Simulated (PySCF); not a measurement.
A side-by-side comparison of computed properties.

First species: C7H12OSi2.
Bonds: C1–C2, C2–C3 (triple), C3–C4, C4–C5 (double), C5–C6, C6–C7, C7–O8, C5–Si9, Si9–Si10, C4–Si10. Hydrogens: H11, H12, H13 on C1; H14, H15 on C6; H16, H17 on C7; H18 on O8; H19, H20 on Si9; H21, H22 on Si10.

Second species: C9H7PS.
Atom-mapped SMILES: `[cH:1]1[cH:2][cH:3][c:4](-[c:5]2[cH:6][s:7][cH:8][p:9]2)[cH:10][cH:11]1` (hydrogens: H12 on C1; H13 on C2; H14 on C3; H15 on C6; H16 on C8; H17 on C10; H18 on C11)

Levels: PBE0/pcSseg-1 for dipole moment, HOMO energy, LUMO energy and HOMO–LUMO gap; GFN2-xTB for rotational constant A and rotational constant C. Geometries: GFN2-xTB. Each structure is a single optimised conformer of the isolated species, non-relativistic unless stated; the electronic structure was computed with PySCF and density fitting.

The conformers computed, where there is a choice (atom-mapped SMILES and torsion angles):
- `[CH3:1][C:2]#[C:3][C:4]1=[C:5]([CH2:6][CH2:7][OH:8])[SiH2:9][SiH2:10]1`: C4–C5–C6–C7 150°, C5–C6–C7–O8 53°, H–O8–C7–C6 58°
- `[cH:1]1[cH:2][cH:3][c:4](-[c:5]2[cH:6][s:7][cH:8][p:9]2)[cH:10][cH:11]1`: C3–C4–C5–C6 -29°

Values for the first species:

```
Dipole moment         : 2.71 D
HOMO energy           : -6.62 eV
LUMO energy           : -0.94 eV
HOMO–LUMO gap         : 5.68 eV
Rotational constant A : 1.300 GHz
Rotational constant C : 0.428 GHz
```

Q: Estimate the same properties for the second species, and the change in each.

A: 
```csv
property,first,second,second less first
dipole moment,2.71 D,1.12 D,-1.59 D
HOMO energy,-6.62 eV,-6.65 eV,-0.03 eV
LUMO energy,-0.94 eV,-1.43 eV,-0.49 eV
HOMO–LUMO gap,5.68 eV,5.22 eV,-0.46 eV
rotational constant A,1.300 GHz,2.321 GHz,+1.021 GHz
rotational constant C,0.428 GHz,0.418 GHz,-0.010 GHz
```

On the first: The dipole equals about 9.0 × 10⁻³⁰ C·m (1 D = 3.33564 × 10⁻³⁰ C·m). GFN2-xTB frequencies show an imaginary mode (24i cm⁻¹), so this geometry is no minimum at that level.

On the second: The dipole equals about 3.7 × 10⁻³⁰ C·m (1 D = 3.33564 × 10⁻³⁰ C·m). A dipole of 1.12 D is allowed in C1, and pure rotational transitions are dipole-allowed.

Time and hardware: of two timed runs behind this (PBE0/pcSseg-1 NMR shielding; inputs of 18 to 22 atoms), the shorter took 1.7 min of wall time and the longer 3.2 min, on one thread of Arm Neoverse N1 (where recorded). Some hosts were shared with other jobs, which can slow a run.
